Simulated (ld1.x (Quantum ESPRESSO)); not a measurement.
**Logarithmic derivatives: Ga (Z = 31), ultrasoft**

```
Element                 : gallium
Generator               : ld1.x (Quantum ESPRESSO) 7.5
Type                    : ultrasoft
Functional              : PW91
Relativity              : scalar-relativistic
Frozen core             : [Ar] 3d10
Valence charge          : 3
Reference configuration : 4s2 4p0.5 (charge +0.5)
Partial waves           : 4s (bound): rcut 1.65, rcutus 2.20 bohr; 4s channel at 1.2 Ry: rcut 1.65, rcutus 2.20 bohr; 4p (bound): rcut 2.15, rcutus 2.80 bohr; 4p channel at 0.75 Ry: rcut 2.15, rcutus 2.80 bohr; 4d channel at -0.15 Ry: rcut 2.00, rcutus 2.25 bohr
Local potential         : all-electron potential smoothed inside 1.65 bohr (lloc = -2)
Core correction         : none
Augmentation charge     : PSQ, inside the norm-conserving radii
```

The phase is arctan(r·u′/u) with u = r·R(r), unwrapped; energies in Ry, scanned from -3 to 5 Ry. A pole is an energy at which the radial function vanishes at the test radius. The pseudo phase is shifted by a multiple of π to meet the all-electron one at the reference energy, and phase errors are pseudo minus all-electron; the curves can meet again beyond the range given. Levels narrower than the energy grid can be missing from the lists of poles.

```tsv
channel	radius (bohr)	reference energy (Ry)	poles, all-electron	poles, pseudo	unbroken range about the reference energy with phases within 0.05 rad	phase error 1 Ry above the reference energy (rad)
s	3.03	-0.92	-0.39, 4.78	-0.39, 4.67	the whole range	-0.000
p	3.03	-0.42	0.52	0.52, 4.90	below 2.4	-0.000
d	3.03	-0.15	-1.68, 2.14	1.46	-1.6 to 0.3	-0.181
```

Phases in the p channel:

```
E (Ry)  all-electron  pseudo
 -3.00         1.354   1.353
 -2.76         1.341   1.341
 -2.52         1.326   1.326
 -2.28         1.308   1.307
 -2.04         1.284   1.284
 -1.80         1.253   1.253
 -1.56         1.210   1.210
 -1.32         1.145   1.144
 -1.08         1.033   1.033
 -0.84         0.804   0.803
 -0.60         0.208   0.208
 -0.36        -0.757  -0.757
 -0.12        -1.227  -1.227
  0.12        -1.419  -1.419
  0.36        -1.522  -1.522
  0.60        -1.591  -1.591
  0.84        -1.644  -1.644
  1.08        -1.691  -1.691
  1.32        -1.739  -1.739
  1.56        -1.792  -1.794
  1.80        -1.860  -1.864
  2.04        -1.958  -1.968
  2.28        -2.119  -2.150
  2.52        -2.434  -2.537
  2.76        -3.075  -3.320
  3.00        -3.790  -3.988
  3.24        -4.167  -4.289
  3.48        -4.350  -4.436
  3.72        -4.454  -4.523
  3.96        -4.520  -4.581
  4.20        -4.566  -4.624
  4.44        -4.601  -4.659
  4.68        -4.629  -4.688
  4.92        -4.652  -4.715
```

Cost: the run behind this needed 3.9 s of wall time on one thread (processor not recorded).
